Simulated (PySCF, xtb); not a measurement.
C2H6F2Si, SMILES C[C@@H](F)[SiH2]F. One conformer was computed; it need not be the lowest.

Harmonic wavenumbers (cm⁻¹) from GFN2-xTB in xtb at its own minimum, in rising order: 38, 144, 198, 247, 285, 415, 518, 573, 665, 717, 744, 831, 909, 999, 1068, 1120, 1250, 1285, 1403, 1480, 1499, 2343, 2379, 2899, 3029, 3042, 3051.

### Question
What does PySCF with PBE0-D3(BJ)/def2-SVP give at its own minimum? (Estimate from the structure and the level; the computed values follow.)

### Answer
71, 136, 214, 279, 286, 425, 577, 705, 750, 865, 903, 933, 948, 1004, 1110, 1147, 1281, 1340, 1390, 1450, 1476, 2250, 2270, 3052, 3056, 3153, 3160. Paired by order, the mean absolute difference is 61 cm⁻¹ and the zero-point energies are 47.4 and 48.9 kcal/mol.
